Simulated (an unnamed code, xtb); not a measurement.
C8H6O: 6 structures ranked

6 gas-phase structures of C8H6O, from a drawn sample of its isomers (lower ones may exist). Each was relaxed with GFN2-xTB; where two conformers were screened, the lower at r2SCAN-D4/def2-SVP//GFN2-xTB is listed:

A. `C#Cc1ccccc1O`, a singlet
B. `C#CC1=CC(=O)CC=C1`, a singlet
C. `C#Cc1cocc1C=C`, a singlet
D. `C#CC1=COC(=C)C=C1`, a singlet
E. `C#CC(=C)c1ccoc1`, a singlet
F. `C#CC1=CC(=C)OC=C1`, a singlet

Q: Make a reasoned guess at their ranking by r2SCAN-D4/def2-SVP//GFN2-xTB single-point energy.

A: Calculated order at r2SCAN-D4/def2-SVP//GFN2-xTB: A (0.000), B (1.014), C (1.503), E (1.549), F (1.677), D (1.686) eV. Less than 1 kcal/mol parts F and D, so the order within that pair means little.

Energies above the lowest of each column, in eV; the last columns are at r2SCAN-D4/def2-SVP geometries and were run for some of them only (a dash: not run or not comparable):

```tsv
structure	GFN2-xTB	HF/STO-3G	r2SCAN-D4/def2-SVP//GFN2-xTB	r2SCAN-D4/def2-SVP	CCSD(T)/def2-SVP + ΔMP2/def2-TZVPP
A	0.000	0.000	0.000	0.000	0.000
B	0.876	1.099	1.014	1.022	0.951
C	0.854	1.102	1.503	1.497	1.401
E	0.861	1.165	1.549	–	–
F	1.106	1.527	1.677	–	–
D	1.120	1.494	1.686	–	–
```

Every level run on A puts it lowest or level with the lowest. Flexible structures stand in one conformer each, not always the lowest. Frequencies (GFN2-xTB) were run for A, B, C alone. ΔMP2 is the change of the MP2 energy from the smaller to the larger basis.

Over these structures GFN2-xTB departs from r2SCAN-D4/def2-SVP//GFN2-xTB by 0.244 eV on average once a common shift is removed. The r2SCAN-D4/def2-SVP//GFN2-xTB energy: about 2.1 s on a shared host (unnamed code, xtb 6.7.1).

Hardware for the timed runs behind this: 4 threads of Arm Neoverse V1. The machines were shared with other jobs. The unnamed code was a development build.
